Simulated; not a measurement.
Minus the highest occupied eigenvalue as an estimate of the ionisation energy, Fr20+ to Fr39+. The LB94 potential has the -1/r tail that LDA and GGA lack but no energy functional. Method: non-relativistic Kohn-Sham, LB94 model potential, spin-polarised, spherical densities, point nucleus; open shells are filled with parallel spins first (spin-orbit coupling, left out, can overturn this in heavy ions); relativity is left out, which matters for an element this heavy; computed with a radial shooting solver on a logarithmic mesh with Libxc functionals.

Fr20+: configuration [Kr] 4d10 4f14 5s2 5p5; HOMO 5p down; -e(HOMO) (eV) 538.67; <r> (bohr) 0.801; IE, NIST (eV) 560; kind theory
Fr21+: configuration [Kr] 4d10 4f14 5s2 5p4; HOMO 5p down; -e(HOMO) (eV) 567.63; <r> (bohr) 0.792; IE, NIST (eV) 590; kind theory
Fr22+: configuration [Kr] 4d10 4f14 5s2 5p3; HOMO 5p up; -e(HOMO) (eV) 598.29; <r> (bohr) 0.788; IE, NIST (eV) 620; kind theory
Fr23+: configuration [Kr] 4d10 4f14 5s2 5p2; HOMO 5p up; -e(HOMO) (eV) 627.79; <r> (bohr) 0.780; IE, NIST (eV) 690; kind theory
Fr24+: configuration [Kr] 4d10 4f14 5s2 5p1; HOMO 5p up; -e(HOMO) (eV) 657.78; <r> (bohr) 0.773; IE, NIST (eV) 720; kind theory
Fr25+: configuration [Kr] 4d10 4f14 5s2; HOMO 5s; -e(HOMO) (eV) 736.88; <r> (bohr) 0.746; IE, NIST (eV) 810; kind theory
Fr26+: configuration [Kr] 4d10 4f14 5s1; HOMO 5s up; -e(HOMO) (eV) 768.73; <r> (bohr) 0.741; IE, NIST (eV) 850; kind theory
Fr27+: configuration [Kr] 4d10 4f14; HOMO 4f; -e(HOMO) (eV) 974.89; <r> (bohr) 0.374; IE, NIST (eV) 910; kind theory
Fr28+: configuration [Kr] 4d10 4f13; HOMO 4f down; -e(HOMO) (eV) 1030.9; <r> (bohr) 0.370; IE, NIST (eV) 980; kind theory
Fr29+: configuration [Kr] 4d10 4f12; HOMO 4f down; -e(HOMO) (eV) 1087.9; <r> (bohr) 0.365; IE, NIST (eV) 1040; kind theory
Fr30+: configuration [Kr] 4d10 4f11; HOMO 4f down; -e(HOMO) (eV) 1146.0; <r> (bohr) 0.361; IE, NIST (eV) 1110; kind theory
Fr31+: configuration [Kr] 4d10 4f10; HOMO 4f down; -e(HOMO) (eV) 1205.2; <r> (bohr) 0.357; IE, NIST (eV) 1180; kind theory
Fr32+: configuration [Kr] 4d10 4f9; HOMO 4f down; -e(HOMO) (eV) 1265.4; <r> (bohr) 0.353; IE, NIST (eV) 1250; kind theory
Fr33+: configuration [Kr] 4d10 4f8; HOMO 4f down; -e(HOMO) (eV) 1326.5; <r> (bohr) 0.349; IE, NIST (eV) 1320; kind theory
Fr34+: configuration [Kr] 4d10 4f7; HOMO 4f up; -e(HOMO) (eV) 1400.0; <r> (bohr) 0.344; IE, NIST (eV) 1380; kind theory
Fr35+: configuration [Kr] 4d10 4f6; HOMO 4f up; -e(HOMO) (eV) 1463.8; <r> (bohr) 0.341; IE, NIST (eV) 1460; kind theory
Fr36+: configuration [Kr] 4d10 4f5; HOMO 4f up; -e(HOMO) (eV) 1528.6; <r> (bohr) 0.337; IE, NIST (eV) 1530; kind theory
Fr37+: configuration [Kr] 4d10 4f4; HOMO 4f up; -e(HOMO) (eV) 1594.3; <r> (bohr) 0.334; IE, NIST (eV) 1600; kind theory
Fr38+: configuration [Kr] 4d10 4f3; HOMO 4f up; -e(HOMO) (eV) 1661.1; <r> (bohr) 0.330; IE, NIST (eV) 1670; kind theory
Fr39+: configuration [Kr] 4d10 4f2; HOMO 4f up; -e(HOMO) (eV) 1728.8; <r> (bohr) 0.327; IE, NIST (eV) 1740; kind theory

Reference values: NIST Atomic Spectra Database (exp. = measured, semi-emp. = semi-empirical, theory = theoretical value adopted there). Relativity is left out here, which matters for elements this heavy. Open shells are spherical and high-spin; term and fine-structure splittings are not resolved. For the highly charged ions the gap to NIST does not measure LB94 alone. Relativity, which these runs lack, binds the s electron of Fr26+ more strongly by about 10 eV (Dirac minus Schroedinger energy of a one-electron ion with the same level; inner penetration adds to it), while NIST minus -e(HOMO) is 81.268 eV. Steps in the NIST column where removal passes from j = l + 1/2 to j = l - 1/2 have no counterpart in these runs.

Run times: 20 timed runs behind this needed 0.26 to 0.36 s of wall time each (median 0.3 s), on one thread (processor not recorded).
